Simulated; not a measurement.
`C=N[SiH2]F` + HBr → `C=N[SiH2]Br` + H–F  (ligand exchange at the Si–F bond)

Isolated molecules relaxed with PBE0-D4/def2-TZVP; ΔE leaves out vibrations. CCSD(T)/CBS adds triple-zeta CCSD(T) − MP2 to the extrapolated MP2 energy (def2 sets, frozen cores). This one scheme is used for every species. For Br outer-core shells are correlated without core-valence functions, which leaves a few kJ/mol of doubt a bond. Scalar relativity is left out up to krypton. One conformer a species, not always the lowest.

```json
{"species": "`C=N[SiH2]F`", "CCSD/def2-TZVPP energy (Eh)": "-483.93340"}
{"species": "HBr", "CCSD/def2-TZVPP energy (Eh)": "-2573.29970"}
{"species": "`C=N[SiH2]Br`", "CCSD/def2-TZVPP energy (Eh)": "-2956.87384"}
{"species": "H–F", "CCSD/def2-TZVPP energy (Eh)": "-100.33828"}
```

Problem. Work out ΔE.

Solution. ΔE = (-2956.87384) + (-100.33828) − (-483.93340) − (-2573.29970) = 0.02098 Eh = +13.2 kcal/mol. CCSD(T)/CBS gives +11.1 kcal/mol.

Largest T1 diagnostic among the species: 0.013.

In def2-TZVPP, CCSD(T) changes the Hartree–Fock value by −3.1 kcal/mol (the triples alone add −0.6 kcal/mol) and MP2 changes it by −4.7 kcal/mol. The D4 term adds −1.6 kcal/mol with B3LYP and −0.9 kcal/mol with PBE0; it sums over pairs of atoms, weighted by their polarisabilities, and B3LYP, whose exchange is more repulsive, gets the larger term.

B3LYP here is the variant with VWN-RPA as its local correlation; programs differ in this.

Wall times of runs on species here (2 to 8 atoms): PBE0-D4/def2-TZVPP single point (4 runs), 0.15 to 2 s each; PBE0-D4/def2-TZVP relaxation (4 runs), 0.76 to 21 s each; CCSD(T)/def2-TZVPP single point (4 runs), 0.25 to 58 s each; PBE0-D4/def2-TZVP vibrational analysis (4 runs), 1.2 to 81 s each. They ran on 2 to 4 threads of AMD EPYC 7R13 or Arm Neoverse V2 (where recorded). Some hosts were shared, and the program was a development build.
